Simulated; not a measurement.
The francium ion Fr+, 86 electrons, occupied as [Rn] (the NIST ground configuration). All-electron calculation, Dirac Kohn-Sham, PBEsol, spin-unpolarised, spherical densities, point nucleus. Program: a radial shooting solver on a logarithmic mesh with Libxc functionals.

Unscreened Slater integrals over Kohn-Sham orbitals (eV). Large and small components are both included.

F0(6p3/2,6p3/2): 10.578
F2(6p3/2,6p3/2): 5.7438
F0(6p3/2,6p1/2): 11.207
G2(6p3/2,6p1/2): 5.8265
F0(6p3/2,6s1/2): 11.823
G1(6p3/2,6s1/2): 6.9299
F0(6p3/2,5d5/2): 13.072
F2(6p3/2,5d5/2): 4.0559
G1(6p3/2,5d5/2): 1.2622
G3(6p3/2,5d5/2): 1.1617
F0(6p1/2,6p1/2): 12.009
F0(6p1/2,6s1/2): 12.826
G1(6p1/2,6s1/2): 8.6559
F0(6p1/2,5d5/2): 14.586
G3(6p1/2,5d5/2): 1.8285
F0(6s1/2,6s1/2): 13.886
F0(6s1/2,5d5/2): 16.393
G2(6s1/2,5d5/2): 3.1588
F0(5d5/2,5d5/2): 23.337
F2(5d5/2,5d5/2): 12.325
F4(5d5/2,5d5/2): 8.3303

Timing: the calculation behind this needed 0.24 s on one thread (processor not recorded).
